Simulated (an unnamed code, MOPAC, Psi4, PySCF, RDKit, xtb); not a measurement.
Two geometries of C8H6S3, SMILES c1csc(Sc2ccsc2)c1, relaxed at B3LYP-D3(BJ)/def2-SVP with one dihedral held; other torsions can differ between them too.

Structure A

```
17

C     -3.0746    -0.2913     1.0324
C     -2.8135     0.9344     0.4742
S     -1.3621     0.9177    -0.4709
C     -1.0810    -0.7640    -0.0893
S      0.2584    -1.6859    -0.7730
C      1.5984    -0.5336    -0.5849
C      2.0140     0.0455     0.6611
C      3.1098     0.8517     0.5151
S      3.6624     0.9036    -1.1284
C      2.3936    -0.1532    -1.6407
C     -2.0775    -1.2647     0.7194
H     -3.9389    -0.4899     1.6678
H     -3.3815     1.8572     0.5831
H      1.5044    -0.1368     1.6072
H      3.6369     1.4142     1.2843
H      2.2851    -0.4358    -2.6861
H     -2.0821    -2.2934     1.0810
```

Structure B

```
17

C      3.1087    -0.1008     0.9205
C      2.6929     1.0429     0.2843
S      1.2534     0.7722    -0.6381
C      1.1850    -0.8959    -0.1330
S     -0.1503    -1.9186    -0.6772
C      0.7372    -3.3858    -1.1431
C      1.8176    -3.4236    -2.0875
C      2.2683    -4.6971    -2.3047
S      1.3785    -5.8671    -1.3833
C      0.3971    -4.6322    -0.6719
C      2.2435    -1.2112     0.6909
H      3.9998    -0.1459     1.5486
H      3.1462     2.0325     0.3127
H      2.2274    -2.5343    -2.5660
H      3.0689    -5.0215    -2.9679
H     -0.3720    -4.8775     0.0580
H      2.3874    -2.2073     1.1099
```

**Question.** Which is lower in energy at the level the unnamed code with CCSD(T) on RHF/cc-pVDZ, frozen core // B3LYP-D3(BJ)/def2-SVP, and by how much?

**Answer.** A is lower, by 0.58 kcal/mol (dihedral S3–C4–S5–C6: 45° in A, 135° in B).

E(B) − E(A) in kcal/mol at the other levels, on the same two geometries: MMFF94 // B3LYP-D3(BJ)/def2-SVP (RDKit) -0.92; B3LYP/def2-TZVP // B3LYP-D3(BJ)/def2-SVP (Psi4) 0.40; B3LYP-D3(BJ)/def2-TZVP // B3LYP-D3(BJ)/def2-SVP (Psi4) 0.70; PBE/def2-TZVP // B3LYP-D3(BJ)/def2-SVP (Psi4) 0.42; PBE-D3(BJ)/def2-TZVP // B3LYP-D3(BJ)/def2-SVP (Psi4) 0.54; wB97X-D/def2-TZVP // B3LYP-D3(BJ)/def2-SVP (Psi4) 0.26; RHF/cc-pVDZ // B3LYP-D3(BJ)/def2-SVP (unnamed code) 0.54; MP2 on RHF/cc-pVDZ, frozen core // B3LYP-D3(BJ)/def2-SVP (unnamed code) 0.64; CCSD on RHF/cc-pVDZ, frozen core // B3LYP-D3(BJ)/def2-SVP (unnamed code) 0.57; RHF/cc-pVTZ // B3LYP-D3(BJ)/def2-SVP (unnamed code) 0.46; MP2 on RHF/cc-pVTZ, frozen core // B3LYP-D3(BJ)/def2-SVP (unnamed code) 0.63; UFF // B3LYP-D3(BJ)/def2-SVP (RDKit) 0.00; PM3, restricted, heats of formation // B3LYP-D3(BJ)/def2-SVP (MOPAC) -1.61; AM1, restricted, heats of formation // B3LYP-D3(BJ)/def2-SVP (MOPAC) -0.67; GFN1-xTB // B3LYP-D3(BJ)/def2-SVP (xtb) 0.22; restricted B3LYP/6-31G*, spherical d, density fitting // B3LYP-D3(BJ)/def2-SVP (PySCF) 0.52; restricted Hartree-Fock/STO-3G // B3LYP-D3(BJ)/def2-SVP (PySCF) 0.52; restricted MP2 (frozen core)/3-21G // B3LYP-D3(BJ)/def2-SVP (PySCF) 0.65; restricted Hartree-Fock/6-31G*, spherical d, density fitting // B3LYP-D3(BJ)/def2-SVP (PySCF) 0.50.
